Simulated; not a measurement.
System: AsH, net charge 0, triplet state. SMILES: [AsH]
Geometry: optimised at B3LYP-D3(BJ)/def2-TZVP.

Quantity: vertical singlet-triplet gap (E(singlet) - E(triplet); the singlet is one closed-shell determinant, which may describe it poorly; each state is the SCF solution reached for its spin; for the singlet the Hartree-Fock reference is unstable and T1 is 0.012), in kcal/mol. Correlated levels leave the core frozen; radicals and triplets are spin-unrestricted; no spin-orbit term is included. The frozen core is the preceding noble-gas configuration, with the filled d and f shells of earlier blocks. Non-relativistic. Basis-set limits of correlation are two-point, X^-3; Hartree-Fock from the larger set.

CCSD(T)/CBS(aug-cc-pVTZ,aug-cc-pVQZ) gives 25.3 kcal/mol.

### Question
Another calculation gave 31.5 kcal/mol. Which level was it?
A. r2SCAN/def2-TZVPD
B. wB97X-V/def2-TZVPD
C. BHLYP/def2-TZVPD

### Answer
C, BHLYP/def2-TZVPD. The others give 27.4 (wB97X-V), 37.5 (r2SCAN) kcal/mol.
